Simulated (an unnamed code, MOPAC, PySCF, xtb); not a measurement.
Two conformers of C2H5BO (SMILES C=CBO), B3LYP-D3(BJ)/def2-TZVP minima.
Conformer 1 (charge 0, multiplicity 1):
```xyz
9

C      1.617    -0.073    -0.018
C      0.384    -0.417    -0.399
B     -0.868     0.247     0.215
O     -2.099    -0.146    -0.213
H      1.777     0.688     0.739
H      2.510    -0.526    -0.436
H      0.272    -1.185    -1.162
H     -0.767     1.096     1.057
H     -2.825     0.315     0.218
```
Conformer 2 (charge 0, multiplicity 1):
```xyz
9

C      1.2984     0.2125     0.2914
C      0.4120    -0.2796    -0.5769
B     -1.1167    -0.3944    -0.2884
O     -1.7613     0.4209     0.5849
H      1.0012     0.5879     1.2672
H      2.3632     0.2440     0.0894
H      0.7967    -0.6764    -1.5135
H     -1.7948    -1.2210    -0.8199
H     -1.1987     1.1059     0.9657
```

```
level                                         electronic energy of conformer 2 less that of conformer 1 (kcal/mol)  minus MP2/CBS(cc-pVTZ, cc-pVQZ) + ΔCCSD(T)/cc-pVTZ  cost
--------------------------------------------  --------------------------------------------------------------------  --------------------------------------------------  ----
PM6                                                                                                          -1.73                                               -4.07     -
GFN1-xTB                                                                                                      0.02                                               -2.33     -
GFN2-xTB                                                                                                     -1.13                                               -3.48     -
HF/3-21G                                                                                                      2.98                                                0.63     -
HF/cc-pVQZ                                                                                                    3.10                                                0.75     -
B3LYP-D4/def2-TZVPP                                                                                           2.54                                                0.20    ×1
BHLYP-D4/def2-TZVPP                                                                                           2.70                                                0.36    ×1
M06-2X/6-31G*                                                                                                 2.11                                               -0.24     -
CAM-B3LYP-D3(BJ)/def2-TZVPP                                                                                   2.57                                                0.22    ×2
CAM-B3LYP-D4/def2-TZVPP                                                                                       2.57                                                0.23    ×2
wB97X-V/def2-TZVPP                                                                                            2.43                                                0.09    ×4
MP2/cc-pVTZ                                                                                                   2.47                                                0.13     -
CCSD/cc-pVTZ                                                                                                  2.41                                                0.07     -
MP2/CBS(cc-pVTZ, cc-pVQZ) + ΔCCSD(T)/cc-pVTZ                                                                  2.34                                                0.00   ×70
```

 The comparison column counts from a level with limits of its own.

The rows run from -1.73 (PM6) to 3.10 kcal/mol (HF/cc-pVQZ).

No zero-point or thermal terms.

Cores are frozen in the correlated methods. CBS(a, b) extrapolates the correlation energy as X⁻³ and adds the Hartree–Fock energy of set b. Rows in 3-21G, 6-31G* carry no dispersion term and start afresh at each structure (6-31G* with six Cartesian d functions). The state reached by PM6 isn't checked.

Programs: unnamed code (Gaussian basis) for Hartree–Fock, density functionals and correlated methods; MOPAC for PM6 (differences of heats of formation); PySCF for 3-21G rows, 6-31G* rows, the dispersion terms; xtb for the GFN methods. Values without a source in brackets are computed.

Costs are rough ratios of core time to PBE/def2-TZVPP (about 3 s over the structures, on one shared machine); a dash marks a level with no comparable run of its own.

The unnamed code is a quantum-chemistry and plane-wave program.
